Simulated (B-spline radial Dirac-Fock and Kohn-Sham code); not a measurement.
# Electron momentum distribution of Fr³⁴⁺: Compton profiles

System: Fr³⁴⁺ in the configuration [Kr] 4d10 4f7.

The computed values come from a radial B-spline solver: the impulse approximation on Dirac-Fock orbitals of the configuration average with a finite nucleus. pz is in atomic units of momentum; subshell profiles are per electron, for a selection of subshells; open shells are spread over both j values by their weights.

```
 pz   J total   J 4s1/2   J 4d5/2   J 4f7/2
  0     2.435     0.120    0.0609    0.0465
0.5     2.429     0.117    0.0609    0.0465
0.6     2.427     0.116    0.0609    0.0465
0.8     2.421     0.114    0.0609    0.0465
  1     2.413     0.111    0.0609    0.0465
1.2     2.403     0.107    0.0609    0.0465
1.4     2.392     0.103    0.0609    0.0465
1.6     2.378    0.0978    0.0609    0.0465
1.8     2.363    0.0928    0.0608    0.0465
  2     2.346    0.0874    0.0608    0.0465
2.5     2.294    0.0735    0.0605    0.0465
  3     2.229    0.0598    0.0599    0.0464
  4     2.063    0.0365    0.0571    0.0460
  5     1.855    0.0219    0.0513    0.0449
  7     1.402    0.0137    0.0330    0.0386
 10    0.8802    0.0118    0.0102    0.0233
 15    0.4671   0.00288   0.00280   0.00654
 20    0.2744   0.00137   0.00252   0.00160
 30    0.1106  0.000742  0.000810  0.000110
 40   0.05254  0.000154  0.000188  1.09e-05
 60   0.01707  4.23e-05  1.27e-05    < 1e-6
100  0.003874  2.13e-05    < 1e-6    < 1e-6
```

J(0) = 2.435. The 4d5/2 subshell gives the largest part, 15 %.

Mean momentum ⟨p⟩ by subshell (a.u.): 1s1/2 100, 2s1/2 35.7, 2p1/2 46.6, 2p3/2 38.7, 3s1/2 17.9, 3p1/2 21.4, 3p3/2 19.0, 3d3/2 22.8, 3d5/2 22.1, 4s1/2 9.97, 4p1/2 11.2, 4p3/2 10.3, 4d3/2 11.6, 4d5/2 11.4, 4f5/2 12.6, 4f7/2 12.4.
